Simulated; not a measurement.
`CC(=S)[SiH](F)Cl` → `F[Si]Cl` + `CC=S` at 400 K and 1 bar (silylene formation by 1,1-elimination).

Program: an electronic-structure code. Geometries: PBE0-D4/def2-TZVP. ΔE: electronic, gas phase. CCSD(T)/CBS is the MP2 limit (def2-TZVPP, def2-QZVPP) plus CCSD(T) − MP2 in def2-TZVPP, frozen cores. This one scheme is used for every species. One conformer a species, not always the lowest.

| species | CCSD(T)/CBS energy (Eh) | H − E (kJ/mol) | S (J/(mol·K)) |
| --- | --- | --- | --- |
| `CC(=S)[SiH](F)Cl` | -1325.04179 | 189.2 | 422.8 |
| `F[Si]Cl` | -848.72390 | 26.7 | 290.0 |
| `CC=S` | -476.26007 | 160.4 | 291.1 |

H − E and S are ideal-gas, rigid-rotor, harmonic terms from PBE0-D4/def2-TZVP, for one conformer and one mirror image of each species. 1 Eh = 2625.50 kJ/mol, R = 8.31446 J/(mol·K).

Q: By hand: ΔE, ΔH, ΔS and ΔG.

A: ΔE = (-848.72390) + (-476.26007) − (-1325.04179) = 0.05782 Eh = 151.8 kJ/mol. Δ(H − E) = 26.7 + 160.4 − 189.2 = -2.1, so ΔH = 149.7 kJ/mol. ΔS = 290.0 + 291.1 − 422.8 = 158.3 J/(mol·K). ΔG = 149.7 − 400 × (158.3)/1000 = 86.4 kJ/mol.

Q: By hand: the equilibrium constant, and the temperature at which ΔG would vanish if ΔH and ΔS stayed fixed.

A: log₁₀ K = −ΔG/(RT ln 10) = -11.3. ΔG = 0 at ΔH/ΔS = 946 K.

The number of gas molecules changes by +1, which sets the sign of ΔS. A doubt of 5 kJ/mol in ΔE shifts log₁₀ K by 0.7 here. Other conformers and mirror images would add mixing entropy, several J/(mol·K) or more a flexible species. Modes under 60 cm⁻¹, often nearly free rotors, make the harmonic entropy too high. These are equilibria of isolated gas molecules and say nothing of rates. Largest T1 diagnostic: 0.016 (customary marks: 0.02 for closed shells, 0.045 for open ones).

Wall times of runs on species here (3 to 10 atoms): PBE0-D4/def2-TZVPP single point (3 runs), 0.86 to 14 s each on 2 to 4 threads; PBE0-D4/def2-TZVP relaxation (3 runs), 6 s to 4.2 min each on 2 to 4 threads; CCSD(T)/def2-TZVPP single point (3 runs), 2.9 s to 6.7 min each on 2 to 4 threads; MP2/def2-QZVPP single point (2 runs), 7 to 83 s each on 4 threads. They ran on AMD EPYC 7R13 or Arm Neoverse V1 (where recorded). Some hosts were shared with other jobs. The program was a development build.
